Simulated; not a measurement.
Starting geometry of a relaxation: Ge2H8Si (intended: SMILES [GeH3][SiH2][GeH3]), torsions set: H4-Ge1-Si2-Ge3 = 180 deg, Ge1-Si2-Ge3-H9 = 0 deg.

```xyz
11

Ge     1.7945     0.6765    -0.0302
Si     0.1668    -0.9647    -0.0970
Ge    -1.9150     0.0228     0.0990
H      3.1935     0.0224    -0.1611
H      1.5704     1.6673    -1.2008
H      1.6986     1.4376     1.3167
H      0.3711    -1.9044     1.0152
H      0.2494    -1.6863    -1.3755
H     -1.7429     1.5576     0.2303
H     -2.6254    -0.5275     1.3619
H     -2.7612    -0.3014    -1.1584
```
Charge 0, spin multiplicity 1.

Level of theory: PBE-D3(BJ)/def2-TZVP, restricted as run.

After 9 energy evaluations the energy has fallen by 2.40 kcal/mol and the intended bonds are there. The end point (Cs): first-order saddle, 80i cm⁻¹. The set torsions now read 180, 0°. The lowest imaginary mode moves mainly H10, H11, H9. The symmetry of the start probably held the run here.
Displaced along the imaginary mode, the structure relaxes by a further 0.69 kcal/mol and now the bonds are those of the previous point (now against before: another conformation, Ge–Si–Ge–H torsions 59/60/179/180° against 0/59/120/180°). The end point (C2v): minimum. The set torsions now read -179, -60°.

Final geometry:
Bond lengths (Å): Ge1–Si2 2.388, Ge1–H4 1.548, Ge1–H5 1.548, Ge1–H6 1.548, Si2–Ge3 2.388, Si2–H7 1.498, Si2–H8 1.498, Ge3–H9 1.548, Ge3–H10 1.548, Ge3–H11 1.548; angles (°): Si2–Ge1–H4 111.5, Si2–Ge1–H5 110.2, Si2–Ge1–H6 110.2, H4–Ge1–H5 108.4, H4–Ge1–H6 108.4, H5–Ge1–H6 108.1, Ge1–Si2–Ge3 110.7, Ge1–Si2–H7 109.5, Ge1–Si2–H8 109.5, Ge3–Si2–H7 109.5, Ge3–Si2–H8 109.5, H7–Si2–H8 108.1, Si2–Ge3–H9 110.2, Si2–Ge3–H10 111.5, Si2–Ge3–H11 110.2, H9–Ge3–H10 108.3, H9–Ge3–H11 108.1, H10–Ge3–H11 108.3.

Bonds are judged by distance (1.2 times the sum of covalent radii, 1.32 for bridging hydrogen, 1.5 where pieces are held stiffly; atoms across a flat four-ring of two O, N, S or halogen bridges, and doubly bridged s-block atoms, are not joined).
